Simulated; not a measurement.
The numbers below are computed, except where a source is named.
The calcium ion Ca15+, 5 electrons, occupied as [He] 2s2 2p1.

Level of theory: scalar-relativistic Kohn-Sham, XLYP, spin-polarised, spherical densities, finite nucleus; open shells are filled with parallel spins first; Fermi nuclear charge, rms radius 3.4776 fm (a radial shooting solver on a logarithmic mesh with Libxc functionals).

Energy parts (hartree):
part                       energy
total                  -507.93873
kinetic                 512.62576
electron-nucleus      -1063.80500
Hartree                  61.74439
exchange-correlation    -18.50386

Orbitals (lengths in bohr, moments of r in powers of bohr; r(max) is where P^2 peaks):
orbital  occ.  eigenvalue (hartree)   r(max)     <r^2>      <r>      <r^4>
1s up       1             -172.4883  0.05019  0.007838  0.07642  0.0001570
1s down     1             -172.3179  0.05017  0.007821  0.07634  0.0001562
2s up       1             -36.22890   0.2801    0.1253   0.3272    0.02628
2s down     1             -35.87984   0.2809    0.1263   0.3285    0.02673
2p up       1             -34.35209   0.2233   0.09675   0.2828    0.01795
2p down     0             -33.94498   0.2241   0.09774   0.2841    0.01836

The highest occupied level is 2p up at -934.77 eV. The spin density at the nucleus is -0.836 e/bohr^3 (1s -4.395, 2s 3.560). Spin moment in Bohr magnetons: 1.

The calculation behind this took 0.13 s of wall time on one thread (processor not recorded).
